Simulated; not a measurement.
The numbers below are computed, except where a source is named.
Task: Db I, configuration [Rn] 5f13 6d3 7s2 7p1 (not the ground configuration). Code: a radial shooting solver on a logarithmic mesh with Libxc functionals. Model: scalar-relativistic Kohn-Sham, BLYP, spin-polarised, spherical densities, finite nucleus; open shells are filled with parallel spins first (spin-orbit coupling, left out, can overturn this in heavy ions); Fermi nuclear charge, rms radius 5.96 fm (estimated from 0.836 A^(1/3) + 0.57 fm). Some entries of the table are withheld. Estimate them.

| orbital | occ. | eigenvalue (hartree) | <1/r> (bohr^-1) | r(max) (bohr) |
|---|---|---|---|---|
| 1s up | 1 | -5940.522 | 159.7 | 0.006214 |
| 1s down | 1 | -5940.522 | 159.7 | 0.006214 |
| 2s up | 1 | -1172.728 | 37.73 | 0.03880 |
| 2s down | 1 | -1172.726 | 37.73 | 0.03880 |
| 2p up | 3 | -919.2947 | 28.72 | 0.03476 |
| 2p down | 3 | -919.2922 | 28.72 | 0.03476 |
| 3s up | 1 | -308.5157 | 13.66 | 0.1112 |
| 3s down | 1 | -308.5077 | 13.66 | 0.1112 |
| 3p up | 3 | -240.1527 | 11.20 | 0.1176 |
| 3p down | 3 | -240.1440 | 11.20 | 0.1176 |
| 3d up | 5 | -192.7216 | 10.19 | 0.09689 |
| 3d down | 5 | -192.7137 | 10.19 | 0.09688 |
| 4s up | 1 | -84.84909 | 5.991 | 0.2463 |
| 4s down | 1 | -84.84247 | 5.990 | 0.2463 |
| 4p up | 3 | -62.65407 | 5.039 | 0.2703 |
| 4p down | 3 | -62.64848 | 5.039 | 0.2703 |
| 4d up | 5 | -44.57944 | 4.531 | 0.2727 |
| 4d down | 5 | -44.57300 | 4.531 | 0.2727 |
| 4f up | 7 | -26.90657 | 4.187 | 0.2315 |
| 4f down | 7 | -26.89768 | 4.187 | 0.2315 |
| 5s up | 1 | -20.61242 | 2.806 | 0.4961 |
| 5s down | 1 | -20.58736 | 2.807 | 0.4960 |
| 5p up | 3 | -13.37174 | 2.349 | 0.5602 |
| 5p down | 3 | -13.34252 | 2.349 | 0.5601 |
| 5d up | 5 | -7.00802 | 1.988 | 0.6202 |
| 5d down | 5 | -6.97657 | 1.989 | 0.6201 |
| 6s up | 1 | -3.34984 | 1.220 | 1.016 |
| 6s down | 1 | -3.30720 | 1.224 | 1.015 |
| 6p up | 3 | -1.58114 | 0.9378 | 1.236 |
| 6p down | 3 | -1.52625 | 0.9420 | 1.232 |
| 5f up | 7 | -1.17426 | 1.488 | (1) |
| 5f down | 6 | -1.13691 | 1.492 | (2) |
| 7s up | 1 | -0.32166 | 0.4368 | (3) |
| 7s down | 1 | -0.27283 | 0.4243 | (4) |
| 6d up | 3 | -0.24089 | 0.5825 | 1.727 |
| 6d down | 0 | -0.18192 | 0.5723 | 1.728 |
| 7p up | 1 | -0.08251 | 0.2758 | 3.669 |
| 7p down | 0 | -0.05762 | 0.2527 | 3.892 |

Result: 
(1) 5f up r(max) (bohr): 0.7178
(2) 5f down r(max) (bohr): 0.7174
(3) 7s up r(max) (bohr): 2.492
(4) 7s down r(max) (bohr): 2.524

Cost: the calculation behind this took 0.42 s of wall time on one thread (processor not recorded).
